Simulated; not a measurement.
Input for the program:
Input:
```yaml
crystal:
  periodic: [false, false, false]
  atoms:
    - {symbol: Si, position_ang: [-0.00666824, -0.00277970, 0.12275926]}
    - {symbol: H, position_ang: [0.04778718, 1.13172388, -0.83406892]}
    - {symbol: H, position_ang: [0.04556812, -1.09280805, -0.88456070]}
basis:
  gaussian:
    orbitals: cc-pVTZ
magnetization: {spin_polarized: false}
correlation: {method: ccsd_t, diis_vectors: 4}
```

Q: What is the computed total energy (unnamed code with CCSD(T)/cc-pVTZ)?

A: -290.1695 Eh

Q: Predict the number of basis functions from CCSD(T)/cc-pVTZ.

A: 62
